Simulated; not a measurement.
Input and output for C₂H₇FSi, SMILES `CC[SiH2]F`.

```yaml
crystal:
  periodic: [false, false, false]
  atoms:
    - {symbol: C, position_ang: [-0.832961, 1.120669, 0.115335]}
    - {symbol: C, position_ang: [-0.160845, -0.273506, 0.601863]}
    - {symbol: Si, position_ang: [0.763637, -0.696120, -0.677178]}
    - {symbol: F, position_ang: [-0.154674, -1.332774, -1.782716]}
    - {symbol: H, position_ang: [-1.523982, 1.246149, -0.560702]}
    - {symbol: H, position_ang: [-1.359888, 1.491056, 0.915396]}
    - {symbol: H, position_ang: [0.263916, 1.854825, 0.112770]}
    - {symbol: H, position_ang: [0.397186, -0.078156, 1.492657]}
    - {symbol: H, position_ang: [-0.967631, -0.696748, 0.926950]}
    - {symbol: H, position_ang: [2.237339, -0.089875, -1.180391]}
    - {symbol: H, position_ang: [1.447251, -2.350537, -0.257571]}
basis:
  gaussian: {orbitals: aug-cc-pVTZ, final_grid: {core_spheres: 5, valence_spheres: 4, degree: 11}}
hamiltonian: {xc: {name: HF}}
correlation: {method: ccsd, electrons: outside_noble_gas}
```

```sh
$ dft run in.yaml --threads 2 --pin off --events-out ev --progress --plain --max-ram 32768MiB --backend cuda --devices 0, --max-vram 18GiB
```

It prints (some lines left out):

```
Functional definition: HF
1968 factors; integrals over basis functions are off by at most 8.6e-4 eV
mean field evaluation 1: about -12735.1357 eV, gradient 4.2e1 eV
mean field evaluation 2: about -12735.2585 eV, gradient 4.2e1 eV
mean field evaluation 4: about -12739.2702 eV, gradient 3.9e0 eV
mean field evaluation 8: about -12739.3253 eV, gradient 2.6e-1 eV
mean field -12739.32559989 eV, -468.1615807709 hartree, gradient 1.5e-6 eV, S^2 0.000000; 0 other end points of the search recorded, 0 dependent functions left out
8 core orbitals not correlated: weight in the atoms' cores, before any rotation towards them, 1.000 or more for the frozen orbitals, at most 0.000 for the correlated occupied ones
reference -12739.32559989 eV, -468.1615807709 hartree; 13, 13 occupied and 328, 328 virtual orbitals, 1968 factors
second order -20.60248618 eV of doubles, -0.00000000 eV of singles
cycle   1  -21.11738493 eV  change   -5.1e-1 eV  update   9.7e-2
cycle   2  -21.62500572 eV  change   -5.1e-1 eV  update   3.1e-2
cycle   3  -21.74203369 eV  change   -1.2e-1 eV  update   1.6e-2
cycle   4  -21.73136093 eV  change    1.1e-2 eV  update   3.8e-3
cycle   5  -21.72917482 eV  change    2.2e-3 eV  update   1.5e-3
cycle   6  -21.72996347 eV  change   -7.9e-4 eV  update   5.7e-4
cycle   7  -21.72976586 eV  change    2.0e-4 eV  update   2.3e-4
cycle   8  -21.72966242 eV  change    1.0e-4 eV  update   8.9e-5
cycle   9  -21.72970000 eV  change   -3.8e-5 eV  update   4.1e-5
cycle  10  -21.72971241 eV  change   -1.2e-5 eV  update   1.5e-5
Total energy: -12761.05531230 eV, -468.9601329731 hartree
```

It took 18 s on 2 threads of an AMD EPYC 7R13 on a shared host and a share of an NVIDIA H100 80 GB, with 0.85 GiB of host memory at the peak.
